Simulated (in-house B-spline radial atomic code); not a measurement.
## Fm⁸⁺: [Rn] (5f5/2)2 (5f7/2)4 (an excited or competing configuration)

All numbers are computed (Dirac-Hartree-Fock, average of the jj configuration; Fermi nucleus of rms radius 5.88517 fm) with an all-electron radial atomic-structure program (B-spline basis), not measured.

Z_r = [3n² - l(l+1)]/(2<r>); Z_e = n√(-2ε); the last column is Slater's effective charge. Values are occupation-weighted means over j. An effective charge above Z reflects the relativistic contraction of the inner shells.

```tsv
shell	electrons	ε (eV)	<r> (bohr)	Z_r	Z_e	Slater
1s	2	-143170	0.01201	124.95	102.58	99.70
2s	2	-27943	0.04946	121.30	90.64	95.85
2p	6	-23106	0.04713	106.08	82.42	95.85
3s	2	-7433.5	0.1293	104.41	70.12	88.75
3p	6	-6078.7	0.1344	93.02	63.41	88.75
3d	10	-4795.3	0.1248	84.17	56.32	78.85
4s	2	-2133.1	0.2789	86.05	50.08	72.25
4p	6	-1678.9	0.301	76.42	44.43	72.25
4d	10	-1196.8	0.3139	66.90	37.52	60.85
4f	14	-745.21	0.3044	59.13	29.60	49.45
5s	2	-611.51	0.5683	65.98	33.52	42.35
5p	6	-459.98	0.6347	57.50	29.07	42.35
5d	10	-288.67	0.7307	47.21	23.03	28.85
6s	2	-190.4	1.17	46.15	22.45	17.15
6p	6	-143.09	1.354	39.15	19.46	17.15
5f	6	-139.43	0.9185	34.30	16.01	20.25
```

The least bound orbital is 6p3/2 at -135.5 eV, and it is also the most diffuse (<r> = 1.407 bohr).

For the 1s electron the small component carries 15.5 % of the norm, the zero-frequency Breit interaction raises the level by 687.8 eV, self-energy by 496.5 eV, and vacuum polarisation lowers it by 141.1 eV.

Cost: the run behind this took 2.5 s (wall time) on one thread (processor not recorded).
